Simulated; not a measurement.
The numbers below are computed, except where a source is named.
All-electron atom: the einsteinium ion Es55+ in [Kr] 4d8 (the NIST ground configuration). Code: a radial shooting solver on a logarithmic mesh with Libxc functionals. Model: scalar-relativistic Kohn-Sham, PBEsol, spin-polarised, spherical densities, finite nucleus; open shells are filled with parallel spins first (spin-orbit coupling, left out, can overturn this in heavy ions); Fermi nuclear charge, rms radius 5.85 fm (estimated from 0.836 A^(1/3) + 0.57 fm).

Unscreened Slater integrals over Kohn-Sham orbitals (hartree). They are taken over the spin-up orbitals.

\begin{tabular}{lr}
integral & value \\ \hline
F0(4d,4d) & 3.1693 \\
F2(4d,4d) & 1.6091 \\
F4(4d,4d) & 1.0971 \\
F0(4d,4p) & 3.1598 \\
F2(4d,4p) & 1.6104 \\
G1(4d,4p) & 1.9986 \\
G3(4d,4p) & 1.2822 \\
F0(4d,4s) & 3.2547 \\
G2(4d,4s) & 1.6165 \\
F0(4p,4p) & 3.1604 \\
F2(4p,4p) & 1.6369 \\
F0(4p,4s) & 3.2523 \\
G1(4p,4s) & 2.1590 \\
F0(4s,4s) & 3.3581 \\
\end{tabular}

Derived for the open shells (J is the average intra-shell exchange parameter used in DFT+U). 4d: Racah B = F2/49 - 5 F4/441 = 0.02040 hartree, C = 35 F4/441 = 0.08707 hartree, C/B = 4.27, F4/F2 = 0.682, J = (F2 + F4)/14 = 0.1933 hartree.

Time and hardware: the calculation behind this took 0.17 s on one thread (processor not recorded).
